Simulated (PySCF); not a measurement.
From one molecule to another.

First species: Benzo[c]thiophene, C8H6S.
SMILES: `c1ccc2cscc2c1`

Second species: C₆H₆FN.
InChI=1S/C6H6FN/c7-5-2-1-3-6(8)4-5/h1-4H,8H2

Levels: CAM-B3LYP/def2-SVPD for dipole moment, HOMO energy, LUMO energy, HOMO–LUMO gap, static isotropic polarisability and electronic spatial extent ⟨r²⟩ about the centre of nuclear charge; TDDFT CAM-B3LYP/def2-SVPD for lowest singlet excitation; TDA CAM-B3LYP/def2-SVPD for lowest triplet excitation (Tamm–Dancoff); ΔSCF CAM-B3LYP/def2-SVPD for vertical ionisation energy; PBE0-D3(BJ)/def2-SVP for rotational constant A and rotational constant C. Geometries: PBE0-D3(BJ)/def2-SVP. All species are isolated and taken at one optimised geometry, non-relativistic unless stated; the electronic structure was computed with PySCF and density fitting.

Dipoles, sizes and rotational constants follow the conformer. The torsions of the flexible species, by atom-mapped SMILES:
- `[NH2:1][c:2]1[cH:3][cH:4][cH:5][c:6]([F:7])[cH:8]1`: H–N1–C2–C3 21°, H–N1–C2–C3 161°

```csv
property,column X,column Y
dipole moment,0.11 D,2.82 D
HOMO energy,-7.03 eV,-7.36 eV
LUMO energy,-0.59 eV,0.82 eV
HOMO–LUMO gap,6.44 eV,8.18 eV
lowest singlet excitation,3.89 eV,4.96 eV
lowest triplet excitation (Tamm–Dancoff),2.32 eV,3.90 eV
static isotropic polarisability,111.9 au,78.8 au
vertical ionisation energy,7.66 eV,8.10 eV
electronic spatial extent ⟨r²⟩ about the centre of nuclear charge,1259 bohr²,917 bohr²
rotational constant A,3.689 GHz,3.730 GHz
rotational constant C,0.879 GHz,1.214 GHz
```

Question: Which column belongs to which species?

Answer: Column X is the first species and column Y the second. The first has 15 atoms and 70 electrons, the second 14 and 58.

Question: How does each property change from the first species to the second?

Answer: dipole moment +2.71 D; HOMO energy -0.33 eV; LUMO energy +1.41 eV; HOMO–LUMO gap +1.74 eV; lowest singlet excitation +1.07 eV; lowest triplet excitation (Tamm–Dancoff) +1.58 eV; static isotropic polarisability -33.1 au; vertical ionisation energy +0.44 eV; electronic spatial extent ⟨r²⟩ about the centre of nuclear charge -342 bohr²; rotational constant A +0.041 GHz; rotational constant C +0.335 GHz.

On the first: No computed singlet falls in the visible range (750 to 380 nm, 1.65 to 3.26 eV); S1 lies 0.63 eV above its blue end. The dipole equals about 0.4 × 10⁻³⁰ C·m (1 D = 3.33564 × 10⁻³⁰ C·m).

On the second: The vertical singlet–triplet gap S1 − T1 is 1.06 eV (TDDFT singlet less Tamm–Dancoff triplet; S1: HOMO→LUMO, weight 0.80; T1: HOMO→LUMO+1, weight 0.38, beside HOMO→LUMO, weight 0.27). The ΔSCF ionisation energy exceeds −ε(HOMO) by 0.74 eV with CAM-B3LYP.

Wall-clock times with 14 to 15 atoms in the input: PBE0-D3(BJ)/def2-SVP geometry optimisation (2 runs), 43 to 88 s each; TDDFT CAM-B3LYP/def2-SVPD (2 runs), 2.1 to 3.8 min each. They ran on one thread (processor not recorded). This isn't a like-for-like benchmark.
